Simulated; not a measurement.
Results of a calculation; reference values are marked as such.
Species: the lawrencium ion Lr91+. Configuration: [Ne] 3s2. Level of theory: scalar-relativistic Kohn-Sham, LDA (Slater exchange, Perdew-Wang correlation), spin-polarised, spherical densities, finite nucleus; Fermi nuclear charge, rms radius 5.95 fm (estimated from 0.836 A^(1/3) + 0.57 fm) (a radial shooting solver on a logarithmic mesh with Libxc functionals).

Unscreened Slater integrals over Kohn-Sham orbitals (hartree). They are taken over the spin-up orbitals. Empty in this configuration: 3p.

\begin{tabular}{lr}
integral & value \\ \hline
F0(3s,3s) & 7.7272 \\
F0(3s,2p) & 10.039 \\
G1(3s,2p) & 1.1093 \\
F0(3s,2s) & 9.9909 \\
G0(3s,2s) & 0.90737 \\
F0(3s,1s) & 11.974 \\
G0(3s,1s) & 0.72479 \\
F0(3s,3p) & 7.6010 \\
G1(3s,3p) & 4.9245 \\
F0(2p,2p) & 19.984 \\
F2(2p,2p) & 9.3446 \\
F0(2p,2s) & 19.400 \\
G1(2p,2s) & 11.427 \\
F0(2p,1s) & 27.533 \\
G1(2p,1s) & 5.0410 \\
F0(2p,3p) & 9.9412 \\
F2(2p,3p) & 2.6112 \\
G0(2p,3p) & 1.0725 \\
G2(2p,3p) & 1.1883 \\
F0(2s,2s) & 19.152 \\
F0(2s,1s) & 27.690 \\
G0(2s,1s) & 3.1457 \\
F0(2s,3p) & 9.8166 \\
G1(2s,3p) & 0.87691 \\
F0(1s,1s) & 84.970 \\
F0(1s,3p) & 11.740 \\
G1(1s,3p) & 1.3397 \\
F0(3p,3p) & 7.5002 \\
F2(3p,3p) & 3.7058 \\
\end{tabular}

Time and hardware: the run behind this took 0.1 s on one thread (processor not recorded).
